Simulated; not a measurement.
Geometry optimisation, DFT PBEsol, scalar-relativistic, plane waves, PAW.

The input (input.yaml):

```yaml
crystal:
  lattice:
    - [9.54, 0.0, 0.0]
    - [-4.77, 8.261882, 0.0]
    - [0.0, 0.0, 16.15]
  atoms:
    - { symbol: Mo, position: [0.0, 0.0, 0.1594427] }
    - { symbol: S, position: [0.2222222, 0.1111111, 0.2569659] }
    - { symbol: S, position: [0.2222222, 0.1111111, 0.0619195] }
    - { symbol: Mo, position: [0.0, 0.3333333, 0.1594427] }
    - { symbol: S, position: [0.2222222, 0.4444444, 0.2569659] }
    - { symbol: S, position: [0.2222222, 0.4444444, 0.0619195] }
    - { symbol: Mo, position: [0.0, 0.6666667, 0.1594427] }
    - { symbol: S, position: [0.2222222, 0.7777778, 0.2569659] }
    - { symbol: S, position: [0.2222222, 0.7777778, 0.0619195] }
    - { symbol: Mo, position: [0.3333333, 0.0, 0.1594427] }
    - { symbol: S, position: [0.5555556, 0.1111111, 0.2569659] }
    - { symbol: S, position: [0.5555556, 0.1111111, 0.0619195] }
    - { symbol: Mo, position: [0.3333333, 0.3333333, 0.1594427] }
    - { symbol: S, position: [0.5555556, 0.4444444, 0.2569659] }
    - { symbol: S, position: [0.5555556, 0.4444444, 0.0619195] }
    - { symbol: Mo, position: [0.3333333, 0.6666667, 0.1594427] }
    - { symbol: S, position: [0.5555556, 0.7777778, 0.2569659] }
    - { symbol: S, position: [0.5555556, 0.7777778, 0.0619195] }
    - { symbol: Mo, position: [0.6666667, 0.0, 0.1594427] }
    - { symbol: S, position: [0.8888889, 0.1111111, 0.2569659] }
    - { symbol: S, position: [0.8888889, 0.1111111, 0.0619195] }
    - { symbol: Mo, position: [0.6666667, 0.3333333, 0.1594427] }
    - { symbol: S, position: [0.8888889, 0.4444444, 0.2569659] }
    - { symbol: S, position: [0.8888889, 0.4444444, 0.0619195] }
    - { symbol: Mo, position: [0.6666667, 0.6666667, 0.1594427] }
    - { symbol: S, position: [0.8888889, 0.7777778, 0.2569659] }
    - { symbol: S, position: [0.8888889, 0.7777778, 0.0619195] }
    - { symbol: "N", position: [0.5591024, 0.6096141, 0.3139319] }
    - { symbol: H, position: [0.5731338, 0.5188495, 0.3374613] }
    - { symbol: H, position: [0.6493789, 0.7141136, 0.3374613] }
    - { symbol: H, position: [0.4547945, 0.5958793, 0.3374613] }
basis:
  ecutwfc: 420.0
kpoints:
  mp_grid: { grid: [2, 2, 1] }
hamiltonian:
  xc: pbesol
scf:
  occupations: { method: gaussian, width: 0.02 }
  lower_state_search: "off"
relax:
  f_tol: 0.03
  max_steps: 60
  adjacent_minimum: "off"
output:
  write_density: true
  write_potential: true
  elf: true
  volumetric_format: npy
```

Run as:

```bash
$ dft run input.yaml --threads 4 --pin off --max-ram 10240MiB --backend cpu --events-out ev --progress --plain --runs-dir out
```

Where does it end, and by what steps?

It converged. The force dipped under the threshold on the way, but the program's further checks kept it going. Limits of this set-up: slab without dipole correction, no dispersion correction for a molecule that may bind weakly. After 23 steps the energy has fallen by 8.374 eV; H29 moved furthest, 2.05 Å. Parted: S14–N28 (1.81 → 3.27 Å), S14–H29 (1.45 → 3.45 Å), S17–N28 (1.86 → 3.27 Å).

```json
{"step": "0", "energy less start (eV)": "0.0000", "largest force component (eV/Å)": "7.840", "accepted": "yes"}
{"step": "1", "energy less start (eV)": "-3.6499", "largest force component (eV/Å)": "6.411", "accepted": "yes"}
{"step": "2", "energy less start (eV)": "-5.7875", "largest force component (eV/Å)": "3.686", "accepted": "yes"}
{"step": "3", "energy less start (eV)": "-6.8323", "largest force component (eV/Å)": "1.696", "accepted": "yes"}
{"step": "4", "energy less start (eV)": "-7.4546", "largest force component (eV/Å)": "0.680", "accepted": "yes"}
{"step": "5", "energy less start (eV)": "-7.8250", "largest force component (eV/Å)": "0.583", "accepted": "yes"}
{"step": "6", "energy less start (eV)": "-8.0555", "largest force component (eV/Å)": "0.513", "accepted": "yes"}
{"step": "7", "energy less start (eV)": "-8.2088", "largest force component (eV/Å)": "0.400", "accepted": "yes"}
{"step": "8", "energy less start (eV)": "-8.3005", "largest force component (eV/Å)": "0.525", "accepted": "yes"}
{"step": "9", "energy less start (eV)": "-8.3443", "largest force component (eV/Å)": "0.046", "accepted": "yes"}
{"step": "10", "energy less start (eV)": "-8.3444", "largest force component (eV/Å)": "0.047", "accepted": "yes"}
{"step": "11", "energy less start (eV)": "-8.3575", "largest force component (eV/Å)": "0.375", "accepted": "yes"}
{"step": "12", "energy less start (eV)": "-8.3664", "largest force component (eV/Å)": "0.073", "accepted": "yes"}
{"step": "13", "energy less start (eV)": "-8.3683", "largest force component (eV/Å)": "0.013", "accepted": "yes"}
{"step": "14", "energy less start (eV)": "-8.3705", "largest force component (eV/Å)": "0.126", "accepted": "yes"}
{"step": "15", "energy less start (eV)": "-8.3713", "largest force component (eV/Å)": "0.169", "accepted": "yes"}
{"step": "16", "energy less start (eV)": "-8.3723", "largest force component (eV/Å)": "0.081", "accepted": "yes"}
{"step": "17", "energy less start (eV)": "-8.3728", "largest force component (eV/Å)": "0.003", "accepted": "yes"}
{"step": "18", "energy less start (eV)": "-8.3728", "largest force component (eV/Å)": "0.003", "accepted": "yes"}
{"step": "19", "energy less start (eV)": "-8.3733", "largest force component (eV/Å)": "0.018", "accepted": "yes"}
{"step": "20", "energy less start (eV)": "-8.3725", "largest force component (eV/Å)": "0.193", "accepted": "no"}
{"step": "21", "energy less start (eV)": "-8.3735", "largest force component (eV/Å)": "0.056", "accepted": "yes"}
{"step": "22", "energy less start (eV)": "-8.3736", "largest force component (eV/Å)": "0.041", "accepted": "yes"}
{"step": "23", "energy less start (eV)": "-8.3738", "largest force component (eV/Å)": "0.007", "accepted": "yes"}
```

```xyz
31
Lattice="9.5400 0.0000 0.0000 -4.7700 8.2619 0.0000 0.0000 0.0000 16.1500" Properties=species:S:1:pos:R:3
Mo 0.106 0.057 2.349
S 1.696 0.974 3.896
S 1.696 0.977 0.807
Mo -1.484 2.811 2.340
S 0.100 3.725 3.895
S 0.111 3.731 0.804
Mo -3.074 5.564 2.349
S -1.485 6.483 3.896
S -1.482 6.481 0.807
Mo 3.287 0.057 2.349
S 4.879 0.977 3.888
S 4.872 0.972 0.797
Mo 1.696 2.813 2.354
S 3.293 3.725 3.895
S 3.281 3.731 0.803
Mo 0.108 5.564 2.354
S 1.696 6.490 3.895
S 1.696 6.477 0.803
Mo 6.466 0.056 2.340
S 8.053 0.976 3.888
S 8.060 0.972 0.798
Mo 4.876 2.810 2.340
S 6.466 3.725 3.888
S 6.466 3.733 0.798
Mo 3.284 5.563 2.354
S 4.876 6.483 3.896
S 4.874 6.481 0.807
N 1.707 4.654 6.604
H 1.756 3.706 6.985
H 2.511 5.168 6.971
H 0.868 5.091 6.993
```

Run time: 100 s on 4 threads of AMD EPYC 9R45 96-Core Processor (Zen 5), on a shared host, peak memory 3.8 GiB.
